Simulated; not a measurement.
Consider the redistribution: `O=C=[N][GeH3]` + `BC1[SiH2][SiH2]1` → `[GeH3][CH]1[SiH2][SiH2]1` + `BN=C=O`.

Program: an electronic-structure code. Geometries: PBE0-D4/def2-TZVP. ΔE: electronic, gas phase. CCSD(T)/CBS is the MP2 limit (def2-TZVPP, def2-QZVPP) plus CCSD(T) − MP2 in def2-TZVPP, frozen cores. Functionals use def2-TZVPP. B3LYP here is the variant with VWN-RPA as its local correlation; programs differ in this. For Ge outer-core shells are correlated without core-valence functions, which leaves a few kJ/mol of doubt a bond. Scalar relativity is left out up to krypton.

| level | ΔE (kcal/mol) | difference from CCSD(T)/CBS |
| --- | --- | --- |
| PBE-D4 | -5.3 | -0.3 |
| r2SCAN-D4 | -4.7 | 0.3 |
| ωB97M-V | -4.2 | 0.8 |
| B2PLYP | -4.9 | 0.1 |
| PBE | -4.9 | 0.1 |
| r2SCAN | -4.6 | 0.4 |
| PBE0 | -4.6 | 0.4 |
| B3LYP | -5.5 | -0.5 |
| HF/def2-TZVPP | -4.8 | 0.2 |
| MP2/def2-TZVPP | -4.4 | 0.6 |
| CCSD/def2-TZVPP | -4.6 | 0.4 |
| CCSD(T)/def2-TZVPP | -4.4 | 0.6 |
| HF/def2-QZVPP | -4.6 | 0.4 |
| MP2/def2-QZVPP | -4.7 | 0.3 |
| MP2/CBS(def2) | -5.0 | 0.0 |
| CCSD/CBS(def2) | -5.1 | -0.1 |
| CCSD(T)/CBS | -5.0 | 0 |

Largest T1 diagnostic among the species: 0.017.

CCSD(T)/CBS has its own doubt, a few kJ/mol and more with outer-core shells, so smaller differences from it don't rank the levels.

Wall times of runs on species here (6 to 12 atoms): PBE-D4/def2-TZVPP single point (4 runs), 1.4 to 3.9 s each on 2 to 4 threads; PBE0-D4/def2-TZVP vibrational analysis (3 runs), 49 s to 3.1 min each on 2 threads. They ran on various AMD EPYC, Arm Neoverse and Intel Xeon processors. The hosts were shared, so the times are rough. The program was a development build.
